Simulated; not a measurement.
Reactions of C₂H₇FSSi (`FCSC[SiH3]`).

Calculated with an electronic-structure code (gas phase, PBE0-D4/def2-TZVP geometries, no zero-point term in ΔE). CCSD(T)/CBS adds triple-zeta CCSD(T) − MP2 to the extrapolated MP2 energy (def2 sets, frozen cores). This one scheme is used for every species. Functionals use def2-TZVPP. Triplets are unrestricted, without spin–orbit coupling. One conformer a species, not always the lowest. Close contacts that the SMILES don't draw, and that count in the energies: F···B 1.84 Å in `B[SiH2][SiH2]CF`.

| reaction | CCSD/CBS(def2) (eV) | ωB97X-V (eV) | ωB97M-V (eV) | CCSD(T)/CBS(def2) (eV) |
| --- | --- | --- | --- | --- |
| `FCSC[SiH3]` + `CSS[SiH3]` → `CSS[SiH2][SiH3]` + `CSCF` | -0.11 | -0.13 | -0.07 | -0.11 |
| `FCSC[SiH3]` → `FCS[SiH3]` + `[CH2]` (triplet) | 3.77 | 4.01 | 3.93 | 3.90 |
| `FCSC[SiH3]` + `NBO` → `NBO[SiH3]` + `CSCF` | -1.02 | -0.99 | -0.97 | -0.98 |
| `FCSC[SiH3]` + `[SH][AlH][SH]` → `[SiH3][S][AlH][SH]` + `CSCF` | -0.70 | -0.70 | -0.69 | -0.71 |
| `FCSC[SiH3]` → `CC(F)S[SiH3]` | -0.79 | -0.78 | -0.78 | -0.79 |
| `FCSC[SiH3]` + `N=CCl` → `FC/N=C/Cl` + `[SiH3]CS` | -0.05 | -0.07 | -0.05 | -0.03 |
| `FCSC[SiH3]` + `[OH][Al]([OH])[Cl]` → `[OH][Al]([Cl])[O][SiH3]` + `CSCF` | -1.22 | -1.18 | -1.16 | -1.18 |
| `FCSC[SiH3]` + H₂ → `CSCF` + SiH₄ | -0.33 | -0.33 | -0.29 | -0.27 |
| `FCSC[SiH3]` + `B[SiH2][SiH3]` → `B[SiH2][SiH2]CF` + `[SiH3]CS` | -0.17 | -0.20 | -0.27 | -0.21 |
| `FCSC[SiH3]` + `BBC` → `BB(C)C[SiH3]` + `FCS` | -0.67 | -0.63 | -0.66 | -0.66 |

Largest T1 diagnostic: 0.014, for `B[SiH2][SiH3]`.

Wall times of runs on species here (2 to 15 atoms): PBE0-D4/def2-TZVPP single point (23 runs), 0.05 to 6.5 s each; wB97X-V/def2-TZVPP single point (23 runs), 0.15 to 15 s each; PBE0-D4/def2-TZVP relaxation (23 runs), 0.15 to 74 s each; PBE0-D4/def2-TZVP vibrational analysis (18 runs), 0.15 s to 3.4 min each. They ran on 2 to 4 threads of various AMD EPYC and Arm Neoverse processors (where recorded). Some hosts were shared, so the times are rough. The program was a development build.
